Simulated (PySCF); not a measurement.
Two species compared at the same levels of theory.

First species: C4H9NOSi2.
Numbering: `[N:1]#[C:2][C@H:3]1[CH2:4][Si@@H:5]([O:6][SiH3:7])[CH2:8]1` (hydrogens: H9 on C3; H10, H11 on C4; H12 on Si5; H13, H14, H15 on Si7; H16, H17 on C8)

Second species: Bis(cyclopentylmethyl)phosphine oxide, C12H23OP.
Numbering: `[O:1]=[PH:2]([CH2:3][CH:4]1[CH2:5][CH2:6][CH2:7][CH2:8]1)[CH2:9][CH:10]1[CH2:11][CH2:12][CH2:13][CH2:14]1` (hydrogens: H15 on P2; H16, H17 on C3; H18 on C4; H19, H20 on C5; H21, H22 on C6; H23, H24 on C7; H25, H26 on C8; H27, H28 on C9; H29 on C10; H30, H31 on C11; H32, H33 on C12; H34, H35 on C13; H36, H37 on C14)

Levels: wB97X-D/def2-SVPD for HOMO energy, LUMO energy, HOMO–LUMO gap and static isotropic polarisability; TDDFT wB97X-D/def2-SVPD for lowest singlet excitation. Geometries: PBE0-D3(BJ)/def2-SVP. Each structure is a single optimised conformer of the isolated species, non-relativistic unless stated. Electronic properties by PySCF.

Dipoles, sizes and rotational constants follow the conformer. The torsions of the flexible species, by atom-mapped SMILES:
- `[N:1]#[C:2][C@H:3]1[CH2:4][Si@@H:5]([O:6][SiH3:7])[CH2:8]1`: C4–Si5–O6–Si7 41°

The conformers of `O=[PH](CC1CCCC1)CC1CCCC1` aren't listed.

```
                       property  column X   column Y
                    HOMO energy  -9.29 eV  -10.35 eV
                    LUMO energy   2.01 eV    1.41 eV
                  HOMO–LUMO gap  11.30 eV   11.76 eV
      lowest singlet excitation   7.30 eV    7.43 eV
static isotropic polarisability  161.9 au   101.6 au
```

Question: Which column belongs to which species?

Answer: Column X is the second species and column Y the first. The first has 17 atoms and 76 electrons, the second 37 and 118.

Question: How does each property change from the first species to the second?

Answer: HOMO energy +1.06 eV; LUMO energy +0.60 eV; HOMO–LUMO gap -0.46 eV; lowest singlet excitation -0.13 eV; static isotropic polarisability +60.3 au.

On the first: The principal polarisabilities are 88.2, 93.1 and 123.6 au; their mean is the isotropic value. The 6 singlets span 7.43 to 8.03 eV, and their oscillator strengths add up to 0.04.

On the second: No computed singlet falls in the visible range (750 to 380 nm, 1.65 to 3.26 eV); S1 lies 4.04 eV above its blue end. In wavenumbers S1 is 58900 cm⁻¹ (1 eV = 8065.54 cm⁻¹).

Time and hardware: of two timed runs behind this (TDDFT wB97X-D/def2-SVPD; inputs of 17 to 37 atoms), the shorter took 94 s of wall time and the longer 10 min, on one thread of Arm Neoverse V2 (where recorded). Some hosts were shared with other jobs.
